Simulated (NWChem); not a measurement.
```csv
,SMILES,formula,geometry optimised at
A,[SnH3][Br],SnH3Br,PBE0/def2-SVP
B,[GaH]([F])[Br],GaHBrF,PBE0/def2-SVP
C,[NH2][Al]([Cl])[Br],AlNH2BrCl,B3LYP/6-31G* (spherical d)
D,C=C/C=N/C=O,C4H5NO,PBE0/def2-SVP
```

### Question
Rank by dipole moment, lowest first, as NWChem gives it at KT2/def2-SVP; def2 core potentials past Kr. Flexible species stand in one conformer each, which need not be the lowest.

### Answer
B (1.78 D), A (2.22 D), C (2.51 D), D (3.19 D)
